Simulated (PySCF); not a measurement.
NICS in rings of unrelated molecules.

NICS = −σ at a ghost point: NICS(0) at the centroid of the ring atoms, NICS(1) 1 Å to either side along the normal of their mean plane, zz for the tensor component along that normal. Level: GIAO PBE0/pcSseg-1 (PySCF, non-relativistic, gas phase) on the GFN2-xTB geometries, one conformer each. Atom numbers follow the mapped SMILES.

Problem. Order these rings by mean NICS(1)zz, lowest (most negative) first (ppm).
A. ring S2–C3–C4–C5–C6 in `[CH3:1][S@+:2]1[CH2:3][CH2:4][CH2:5][C@H:6]1[C:7]([F:8])([F:9])[F:10]` (charge +1)
B. ring C2–C3–C4 in `[CH2:1]=[C:2]1[CH2:3][C@@H:4]1[NH:5][CH3:6]`
C. ring C2–Si3–C4–C5 in `[F:1][C@@H:2]1[SiH2:3][CH:4]=[C:5]1[CH2:6][CH2:7][SiH3:8]`
D. ring C3–C4–N5–C8–P9 in `[CH:1]#[C:2][c:3]1[cH:4][n:5]([CH2:6][CH3:7])[cH:8][p:9]1`
E. ring C3–C5–C6 in `[CH3:1][O:2][C@@:3]1([CH3:4])[CH2:5][C@@:6]1([F:7])[C:8](=[O:9])[Cl:10]`
F. ring C8–C9–N10–S11–N12 in `[F:1][C:2]([F:3])([F:4])[C:5]([F:6])([F:7])[c:8]1[cH:9][n:10][s:11][n:12]1`
G. ring C2–C3–C4–S5–C8 in `[CH3:1][C:2]1=[CH:3][CH2:4][S:5](=[O:6])(=[O:7])[C:8]1([F:9])[F:10]`

Solution. F (-34.0), D (-25.7), B (-18.3), E (-15.6), A (-4.5), G (-2.4), C (1.0).

```tsv
SMILES	ring	NICS(0)	NICS(1)	NICS(1)zz	HOMA	rms pucker (Å)	ring atoms with four or more neighbours
FC(F)(F)C(F)(F)c1cnsn1	5-membered ring with 2 N and S; formal bonds all aromatic	-14.6	-13.5	-34.0	–	0.00	0
C#Cc1cn(CC)cp1	5-membered ring with N and P; formal bonds all aromatic	-12.8	-10.8	-25.7	0.81	0.00	0
C=C1C[C@@H]1NC	3-membered carbocycle; formal bonds all single	-29.5	-7.8	-18.3	–	0.00	2
CO[C@@]1(C)C[C@@]1(F)C(=O)Cl	3-membered carbocycle; formal bonds all single	-36.8	-7.1	-15.6	–	0.00	3
C[S@+]1CCC[C@H]1C(F)(F)F	5-membered ring with S; formal bonds all single	-7.9	-4.9	-4.5	–	0.20	4
CC1=CCS(=O)(=O)C1(F)F	5-membered ring with S; formal bonds 1 double, 4 single	-4.0	-3.7	-2.4	–	0.22	3
F[C@@H]1[SiH2]C=C1CC[SiH3]	4-membered ring with Si; formal bonds 1 double, 3 single	0.5	-3.6	1.0	–	0.02	2
```

NICS(0) gives another order. The isotropic NICS(1) gives the same order. HOMA uses Krygowski's 1993 parameters; it is left out where a ring has a four-coordinate atom, a triple bond, no multiple bond or a kind of bond without parameters. NICS(1) and NICS(1)zz are means over the two faces.

Cost: 7 timed runs behind this (PBE0/pcSseg-1 NMR shielding; inputs of 13 to 20 atoms) needed 13 to 81 s of wall time each (median 66 s), on one thread of various Arm Neoverse and Intel Xeon processors (where recorded). Some machines were shared, so the times are rough.
